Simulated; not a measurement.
Ag II, configuration [Kr] 4d10. Method: non-relativistic Kohn-Sham, BLYP, spin-unpolarised, spherical densities, point nucleus; relativity is left out, which matters for an element this heavy; computed with a radial shooting solver on a logarithmic mesh with Libxc functionals.

Radial electron density D(r) = 4 pi r^2 rho(r):

r (bohr),D(r) (e/bohr)
0.001227,1.227
0.001394,1.560
0.001597,2.009
0.00183,2.580
0.002096,3.303
0.002383,4.154
0.00273,5.277
0.003128,6.672
0.003583,8.391
0.004072,10.35
0.004666,12.85
0.005345,15.83
0.006075,19.09
0.00696,23.07
0.007975,27.54
0.009136,32.44
0.01038,37.31
0.0119,42.56
0.01363,47.61
0.01562,52.11
0.01775,55.50
0.02033,57.87
0.0233,58.73
0.02669,58.07
0.03033,56.31
0.03475,53.84
0.03982,51.67
0.04525,50.86
0.05184,52.16
0.0594,56.02
0.06805,61.94
0.07734,68.09
0.08861,73.23
0.1015,74.95
0.1163,72.21
0.1322,66.20
0.1514,58.52
0.1735,52.75
0.1972,51.29
0.2259,54.04
0.2589,58.49
0.2966,60.40
0.3371,56.96
0.3862,47.52
0.4424,35.11
0.5069,24.17
0.5761,18.10
0.66,16.48
0.7562,17.73
0.8663,18.91
0.9846,18.31
1.128,15.72
1.292,12.07
1.469,8.631
1.683,5.622
1.928,3.447
2.209,2.002
2.511,1.138
2.876,0.5828
3.295,0.2725
3.775,0.1136
4.291,0.04376
4.916,0.01345

D(r) has 4 maxima, at r = 0.0235, 0.0999, 0.292, 0.887 bohr, and minima at 0.0449, 0.193, 0.650 bohr, inside which lie 2.02, 11.25, 28.97 electrons.

Run time: the calculation behind this took 0.12 s on one thread (processor not recorded).
